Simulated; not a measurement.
Reactions of CH9AlGeSi (`[AlH2][CH2][SiH2][GeH3]`).

Gas-phase electronic energies from the program, PBE0-D4/def2-TZVP geometries. CCSD(T)/CBS adds triple-zeta CCSD(T) − MP2 to the extrapolated MP2 energy (def2 sets, frozen cores). This one scheme is used for every species, atoms too. For atomizations the MP2-based limit and the directly extrapolated one differ by several kJ/mol either way, and by 10 to 25 for some Ge, Se and Sn compounds, so smaller differences from it don't rank the levels. Functionals use def2-TZVPP. No spin–orbit coupling; open shells (•) take unrestricted orbitals. Spin–orbit coupling would lower the free atoms: a little for Al, C, Si; clearly for Ge. For Ge outer-core shells are correlated without core-valence functions, so the limit isn't a true one: a few kJ/mol of doubt a bond, and 10 to 20 or more in all where bonds break to atoms. Scalar relativity is left out up to krypton. One conformer a species, not always the lowest.

| reaction | PBE0-D4 (kJ/mol) | MP2/CBS(def2) (kJ/mol) | PBE-D4 (kJ/mol) | CCSD/CBS(def2) (kJ/mol) |
| --- | --- | --- | --- | --- |
| `[AlH2][CH2][SiH2][GeH3]` + CH₃OH → `CO[SiH2][GeH3]` + `[CH3][AlH2]` | -51 | -62 | -49 | -66 |
| `[AlH2][CH2][SiH2][GeH3]` + `C=CS` → `C=C[S][GeH3]` + `[AlH2][CH2][SiH3]` | -9 | -25 | -5 | -21 |
| `[AlH2][CH2][SiH2][GeH3]` → Al• + C• + Ge• + 9 H• + Si• | 3815 | 3832 | 3818 | 3827 |
| `[AlH2][CH2][SiH2][GeH3]` + CH₄ → `C[SiH2][CH2][AlH2]` + GeH₄ | 40 | 31 | 44 | 28 |
| `[AlH2][CH2][SiH2][GeH3]` + `OCO` → `OC[O][GeH3]` + `[AlH2][CH2][SiH3]` | 31 | 13 | 34 | 12 |
| `[AlH2][CH2][SiH2][GeH3]` + HCl → `ClC[SiH2][GeH3]` + `[AlH3]` | 103 | 102 | 102 | 96 |
| `[AlH2][CH2][SiH2][GeH3]` + `ClC[SiH2]CCl` → `[AlH2][CH2][SiH2]CCl` + `ClC[SiH2][GeH3]` | 12 | 8 | 14 | 5 |
| `[AlH2][CH2][SiH2][GeH3]` + NH₃ → `[AlH2][CH2][SiH3]` + `[NH2][GeH3]` | 44 | 29 | 48 | 27 |
| `[AlH2][CH2][SiH2][GeH3]` + H–F → `F[SiH2][CH2][AlH2]` + GeH₄ | -98 | -114 | -92 | -119 |
| `[AlH2][CH2][SiH2][GeH3]` + `[SiH3][SiH2]S` → `[SiH3][SiH2][S][GeH3]` + `[AlH2][CH2][SiH3]` | -18 | -33 | -14 | -28 |

Task: Give the CCSD(T)/CBS values in the same order. (Estimate.)

Result: Computed: -61, -18, 3865, 32, 16, 99, 8, 32, -112, -26 kJ/mol.

Largest T1 diagnostic: 0.018, for Al•.

Wall times of runs on species here (2 to 13 atoms): PBE-D4/def2-TZVPP single point (23 runs), 0.2 to 9.6 s each; PBE0-D4/def2-TZVPP single point (23 runs), 0.15 to 12 s each; PBE0-D4/def2-TZVP relaxation (23 runs), 0.65 s to 2.6 min each; CCSD(T)/def2-TZVPP single point (23 runs), 0.25 s to 9.6 min each; PBE0-D4/def2-TZVP vibrational analysis (19 runs), 1.2 s to 8.9 min each. They ran on 2 to 4 threads of various AMD EPYC, Arm Neoverse and Intel Xeon processors (where recorded). Some hosts were shared, and the program was a development build.
